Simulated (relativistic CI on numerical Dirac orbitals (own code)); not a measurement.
Calculated at this level of theory: Dirac-Coulomb-Breit CI, orbitals from a KLI potential per configuration, model QED (radiative potential, 1s self-energy scaled to tabulated hydrogen-like ionisation energies up to Z = 110 and extrapolated), unscaled Slater integrals (own radial code, finite nucleus).

Configurations in the expansion (outside the closed core [Xe] 4f14 5d10): 5f14 6s2 6p6 6d, 5f14 6s2 6p6 7s, 5f14 6s2 6p6 6f, 5f14 6s2 6p5 6d2, 5f14 6s2 6p6 7p, 5f14 6s2 6p6 5g, 5f14 6s2 6p6 6g, 5f14 6s2 6p5 6d 6f, 5f14 6s2 6p6 7d, 5f14 6s 6p6 6d2, 5f13 6s2 6p6 6d 5g, 5f14 6s2 6p6 8s, 5f14 6s2 6p5 6d 7s, 5f13 6s2 6p6 6d2, 5f14 6s2 6p5 6d 6g, 5f14 6s2 6p6 8p, 5f14 6s2 6p6 7f, 5f14 6s 6p6 6d 6f, 5f14 6s2 6p5 6d 7p, 5f14 6s2 6p5 6d 5g, 5f13 6s2 6p6 6d 7s, 5f14 6s2 6p6 9s, 5f14 6p6 6d3, 5f14 6p5 6d4. Double excitations out of closed p, d and f shells are left out; levels of such configurations are missing from the list, as are those of other unlisted configurations, and high levels can miss mixing partners. These lack a partner that the ground configuration has and come out too high: 5f14 6s2 6p5 6d 6f, 5f13 6s2 6p6 6d 5g, 5f14 6s2 6p5 6d 7s, 5f13 6s2 6p6 6d2, 5f14 6s2 6p5 6d 6g.

At this charge energies of transitions that change n are usually good to better than 1 %, and those within a shell (Δn = 0) to a few per cent.

Outline of the computed level scheme of Ts XVII. Lowest level of each configuration: 5f14 6s2 6p6 6d 2D_3/2 at 0.000 eV; 5f14 6s2 6p6 7s 2S_1/2 at 39.815 eV; 5f14 6s2 6p6 7p 2P°_1/2 at 60.009 eV; 5f14 6s2 6p5 6d2 4D°_3/2 at 62.823 eV; 5f14 6s2 6p6 6f 2F°_7/2 at 80.882 eV; 5f14 6s2 6p6 5g 2G_7/2 at 81.466 eV; 5f14 6s2 6p5 6d 7s 4P°_1/2 at 102.265 eV.

Some strong electric-dipole decays among the lowest 45 levels: 5f14 6s2 6p6 6f 2F°_5/2 → 5f14 6s2 6p6 6d 2D_3/2 (5.5e+11 s⁻¹); 5f14 6s2 6p5 6d2 2D°_5/2 → 5f14 6s2 6p6 6d 2D_5/2 (4.0e+11 s⁻¹); 5f14 6s2 6p5 6d2 2P°_3/2 → 5f14 6s2 6p6 6d 2D_5/2 (3.7e+11 s⁻¹); 5f14 6s2 6p5 6d2 2F°_7/2 → 5f14 6s2 6p6 6d 2D_5/2 (3.3e+11 s⁻¹); 5f14 6s2 6p5 6d 7s 2P°_1/2 → 5f14 6s2 6p6 6d 2D_3/2 (3.2e+11 s⁻¹); 5f14 6s2 6p5 6d 7s 2F°_5/2 → 5f14 6s2 6p6 6d 2D_3/2 (3.0e+11 s⁻¹); 5f14 6s2 6p5 6d2 2D°_3/2 → 5f14 6s2 6p6 6d 2D_3/2 (2.8e+11 s⁻¹); 5f14 6s2 6p5 6d2 2P°_1/2 → 5f14 6s2 6p6 6d 2D_3/2 (2.7e+11 s⁻¹).

LS names give the leading component of a level, which can be under half, so a name can repeat, a term be missing and a line seem to break the LS rules.

The calculation behind this took 2.7 s (wall time) on one thread of Intel Xeon 6975P-C (Granite Rapids). The host was shared, so the time is rough.
